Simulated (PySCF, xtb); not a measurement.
Ga(F)2(OMe) (CH3F2GaO), SMILES C[O][Ga]([F])[F].

xtb 6.7.1 with GFN2-xTB at its own geometry gives an orbital gap of 3.02 eV and a dipole moment of 3.47 D.

Geometry optimised at ωB97X-D3(BJ)/def2-SVP. One conformer was computed; it need not be the lowest.

Q: What does CAM-B3LYP/def2-TZVP in PySCF give? (An estimate is asked for; the answer gives what the named calculation found.)

A: gap 9.42 eV (levels -10.22 and -0.80 eV), dipole 2.23 D.
